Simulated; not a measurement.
Calculated with an electronic-structure code (gas phase, PBE0-D4/def2-TZVP geometries, no zero-point term in ΔE). CBS: MP2 limit from def2 TZ/QZ plus the TZ coupled-cluster correction, frozen cores. This one scheme is used for every species. DFT in def2-TZVPP. B3LYP here is the variant with VWN-RPA as its local correlation; programs differ in this. Scalar relativity is left out up to krypton. One conformer a species, not always the lowest.

`B[CH2][Zn][CH3]` + `C=O` → `[CH3][Zn][CH2]C=O` + BH₃  (formal exchange of groups at a C–B bond)

Q: Is it downhill or uphill in electronic energy at CCSD(T)/CBS, and by how much? (An estimate is asked.)

A: the program gave: Uphill: ΔE = +48.7 kJ/mol.

Q: What do these levels give: PBE-D4, r2SCAN-D4, PBE0-D4, B3LYP-D4, B2PLYP, PBE, r2SCAN, PBE0, CCSD/def2-TZVPP, HF/def2-QZVPP, MP2/def2-QZVPP, CCSD/CBS(def2)? (Estimate.)

A: the program gave: PBE-D4 48.3, r2SCAN-D4 44.8, PBE0-D4 46.7, B3LYP-D4 42.3, B2PLYP 44.3, PBE 48.7, r2SCAN 45.0, PBE0 47.1, CCSD/def2-TZVPP 47.7, HF/def2-QZVPP 30.6, MP2/def2-QZVPP 47.6, CCSD/CBS(def2) 46.8 kJ/mol.

Largest T1 diagnostic among the species: 0.015.

In def2-TZVPP, CCSD(T) changes the Hartree–Fock value by +19.0 kJ/mol (the triples alone add +1.9 kJ/mol) and MP2 by +17.5 kJ/mol.

Wall times of runs on species here (4 to 11 atoms): CCSD(T)/def2-TZVPP single point (2 runs), 0.85 to 1 s each on 2 threads; PBE0-D4/def2-TZVP relaxation (4 runs), 2 to 17 s each on 2 to 4 threads, plus one NVIDIA H100 GPU for one of the runs. They ran on AMD EPYC 7R13 or Intel Xeon Platinum 8488C (where recorded). Some hosts and some GPUs were shared with other jobs. The program was a development build.
